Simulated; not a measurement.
The input:
Input:
```yaml
crystal:
  periodic: [false, false, false]
  atoms:
    - {symbol: As, position_ang: [0.00000000, 0.00000000, 0.00000000]}
basis:
  gaussian:
    orbitals: def2-TZVP
hamiltonian:
  xc: hf
total_charge: -1
magnetization: {spin_polarized: true, initial_magnetization: 2}
```

### Question
What <S^2> does HF/def2-TZVP give?

### Answer
2.011

### Question
Give the number of basis functions at the level HF/def2-TZVP.

### Answer
48

A gas-phase anion may not be bound at this level; its values then depend on the basis.
